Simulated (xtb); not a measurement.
H10Si4, charge +2, singlet, geometry from GFN2-xTB of the parent state (a state made from the parent by changing its charge); GFN1-xTB in xtb.

xtb was given this input:
```
$ xtb mol.xyz --gfn 1 --chrg 2 --uhf 0 --json

# file mol.xyz
14

Si     2.12583184    -0.97992047     0.95213831
Si     1.08981859     0.98375056     0.30426897
Si    -0.75044984     0.70364371    -1.09076116
Si    -2.44442748    -0.60418660    -0.21378814
H      3.28463556    -0.80359186     1.82955270
H      1.19310244    -1.85202856     1.67198931
H      2.60001803    -1.74488376    -0.20450490
H      2.07880162     1.89236712    -0.29930356
H      0.65736030     1.72312849     1.50366285
H     -0.28813097     0.11273720    -2.35935737
H     -1.29524875     2.00357968    -1.51659198
H     -2.96034576    -0.04672178     1.03956982
H     -3.60309509    -0.77983848    -1.09151795
H     -1.95792107    -1.95076868     0.10048935
```

**Question.** Write the output that xtb gives for this input, abridged.

**Answer.** 
```
   ID    Z sym.   atoms
    1   14 Si     1-4
    2    1 H      5-14

           -------------------------------------------------
          |                Calculation Setup                |
           -------------------------------------------------

           -------------------------------------------------
          |                 G F N 1 - x T B                 |
           -------------------------------------------------

          ...................................................
          :                      SETUP                      :
          :.................................................:
          :  # basis functions                  60          :
          :  # atomic orbitals                  56          :
          :  # shells                           32          :
          :  # electrons                        24          :
          :  # halogen bonds                     0          :
          :  max. iterations                   250          :
          :  Hamiltonian                  GFN1-xTB          :
          :  restarted?                      false          :
          :  GBSA solvation                  false          :
          :  PC potential                    false          :
          :  electronic temp.          300.0000000     K    :
          :  accuracy                    1.0000000          :
          :  -> integral cutoff          0.2500000E+02      :
          :  -> integral neglect         0.1000000E-07      :
          :  -> SCF convergence          0.1000000E-05 Eh   :
          :  -> wf. convergence          0.2000000E-04 e    :
          :  Broyden damping             0.4000000          :
          :  net charge                          2          :
          :  unpaired electrons                  0          :
          ...................................................

 iter      E             dE          RMSdq      gap      omega  full diag
   1    -11.6539492 -0.116539E+02  0.574E+00    0.86       0.0  T
   2    -11.7623541 -0.108405E+00  0.285E+00    0.67       1.0  T
   3    -11.7651033 -0.274926E-02  0.811E-01    0.59       1.0  T
   4    -11.7667582 -0.165489E-02  0.373E-01    0.58       1.0  T
   5    -11.7693248 -0.256658E-02  0.849E-02    0.60       1.0  T
   6    -11.7693613 -0.364976E-04  0.661E-02    0.59       1.0  T
   7    -11.7694096 -0.483120E-04  0.140E-02    0.59       1.9  T
   8    -11.7694120 -0.239819E-05  0.361E-03    0.59       7.4  T
   9    -11.7694121 -0.108109E-06  0.174E-03    0.59      15.4  T
  10    -11.7694121 -0.354819E-07  0.266E-05    0.59    1005.0  T
  11    -11.7694121 -0.648548E-11  0.120E-05    0.59    2227.2  T

   *** convergence criteria satisfied after 11 iterations ***

         :::::::::::::::::::::::::::::::::::::::::::::::::::::
         ::                     SUMMARY                     ::
         :::::::::::::::::::::::::::::::::::::::::::::::::::::
         :: total energy             -11.657880321095 Eh    ::
         :: gradient norm              0.060067999652 Eh/a0 ::
         :: HOMO-LUMO gap              0.592050018387 eV    ::
         ::.................................................::
         :: SCC energy               -11.769412145156 Eh    ::
         :: -> electrostatic           0.310092006347 Eh    ::
         :: repulsion energy           0.117499018252 Eh    ::
         :: dispersion energy         -0.005967194191 Eh    ::
         :: halogen bond corr.         0.000000000000 Eh    ::
         :: add. restraining           0.000000000000 Eh    ::
         :: total charge               2.000000000000 e     ::
         :::::::::::::::::::::::::::::::::::::::::::::::::::::

           -------------------------------------------------
          |                Property Printout                |
           -------------------------------------------------

    * Orbital Energies and Occupations

         #    Occupation            Energy/Eh            Energy/eV
[...]
        10        2.0000           -0.7684594             -20.9108
        11        2.0000           -0.7520079             -20.4632
        12        2.0000           -0.7265154             -19.7695 (HOMO)
        13        0.0000           -0.7047579             -19.1774 (LUMO)
        14                         -0.6064667             -16.5028
        15                         -0.6058422             -16.4858
        16                         -0.5865658             -15.9613
        17                         -0.5795354             -15.7700
        18                         -0.5715413             -15.5524
        19                         -0.5423258             -14.7574
        20                         -0.5419543             -14.7473
        21                         -0.5140958             -13.9893
        22                         -0.5024695             -13.6729
        23                         -0.4908637             -13.3571
       ...                                ...                  ...
        56                          1.5347105              41.7616
      -------------------------------------------------------------
                  HL-Gap            0.0217574 Eh            0.5921 eV
             Fermi-level           -0.7156366 Eh          -19.4735 eV

  Mulliken/CM5 charges         n(s)   n(p)   n(d)
     1Si    0.47423  0.22076   1.395  1.628  0.503
     2Si    0.49217  0.32192   1.436  1.518  0.554
     3Si    0.49217  0.32192   1.436  1.518  0.554
     4Si    0.47423  0.22076   1.395  1.628  0.503
     5H     0.03620  0.12104   0.964  0.000  0.000
     6H    -0.00892  0.07592   1.009  0.000  0.000
     7H     0.00436  0.08916   0.996  0.000  0.000
     8H     0.00851  0.09314   0.991  0.000  0.000
     9H    -0.00654  0.07805   1.007  0.000  0.000
    10H    -0.00654  0.07805   1.007  0.000  0.000
    11H     0.00851  0.09314   0.991  0.000  0.000
    12H     0.00436  0.08916   0.996  0.000  0.000
    13H     0.03620  0.12104   0.964  0.000  0.000
    14H    -0.00892  0.07592   1.009  0.000  0.000

Wiberg/Mayer (AO) data.
largest (>0.10) Wiberg bond orders for each atom

 ---------------------------------------------------------------------------
     #   Z sym  total        # sym  WBO       # sym  WBO       # sym  WBO
 ---------------------------------------------------------------------------
     1  14 Si   3.636 --     6 H    0.852     7 H    0.848     5 H    0.838
                             2 Si   0.711     3 Si   0.149
     2  14 Si   3.619 --     9 H    0.853     8 H    0.851     3 Si   0.714
                             1 Si   0.711     4 Si   0.149
     3  14 Si   3.619 --    10 H    0.853    11 H    0.851     2 Si   0.714
                             4 Si   0.711     1 Si   0.149
     4  14 Si   3.636 --    14 H    0.852    12 H    0.848    13 H    0.838
                             3 Si   0.711     2 Si   0.149
     5   1 H    0.973 --     1 Si   0.838
     6   1 H    0.989 --     1 Si   0.852
     7   1 H    0.988 --     1 Si   0.848
     8   1 H    0.989 --     2 Si   0.851
     9   1 H    0.989 --     2 Si   0.853
    10   1 H    0.989 --     3 Si   0.853
    11   1 H    0.989 --     3 Si   0.851
    12   1 H    0.988 --     4 Si   0.848
    13   1 H    0.973 --     4 Si   0.838
    14   1 H    0.989 --     4 Si   0.852
 ---------------------------------------------------------------------------

Topologies differ in total number of bonds
Writing topology from bond orders to xtbtopo.mol

 dipole moment from electron density (au)
     X       Y       Z
   0.1591   0.7911  -0.3687  total (Debye):    2.255

           -------------------------------------------------
          | TOTAL ENERGY              -11.657880321095 Eh   |
          | GRADIENT NORM               0.060067999652 Eh/α |
          | HOMO-LUMO GAP               0.592050018387 eV   |
           -------------------------------------------------

normal termination of xtb
```
